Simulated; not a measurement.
Values are calculated unless marked as measured or tabulated.
Au3+, configuration [Xe] 4f14 5d8 (the NIST ground configuration). Code: a radial shooting solver on a logarithmic mesh with Libxc functionals. Model: scalar-relativistic Kohn-Sham, PBE, spin-polarised, spherical densities, point nucleus; open shells are filled with parallel spins first (spin-orbit coupling, left out, can overturn this in heavy ions).

Unscreened Slater integrals over Kohn-Sham orbitals (hartree). They are taken over the spin-up orbitals.

integral,value
"F0(5d,5d)",0.63123
"F2(5d,5d)",0.33043
"F4(5d,5d)",0.21989
"F0(5d,5p)",0.71339
"F2(5d,5p)",0.35651
"G1(5d,5p)",0.43017
"G3(5d,5p)",0.26705
"F0(5d,4f)",0.81362
"F2(5d,4f)",0.19214
"F4(5d,4f)",0.089656
"G1(5d,4f)",0.061744
"G3(5d,4f)",0.058827
"G5(5d,4f)",0.047260
"F0(5p,5p)",0.84600
"F2(5p,5p)",0.45677
"F0(5p,4f)",1.0422
"F2(5p,4f)",0.32351
"G2(5p,4f)",0.12193
"G4(5p,4f)",0.10353
"F0(4f,4f)",1.8346
"F2(4f,4f)",0.91152
"F4(4f,4f)",0.58053
"F6(4f,4f)",0.42021

Derived for the open shells (J is the average intra-shell exchange parameter used in DFT+U). 5d: Racah B = F2/49 - 5 F4/441 = 0.004250 hartree, C = 35 F4/441 = 0.01745 hartree, C/B = 4.11, F4/F2 = 0.665, J = (F2 + F4)/14 = 0.03931 hartree.

Run time: the calculation behind this needed 0.32 s on one thread (processor not recorded).
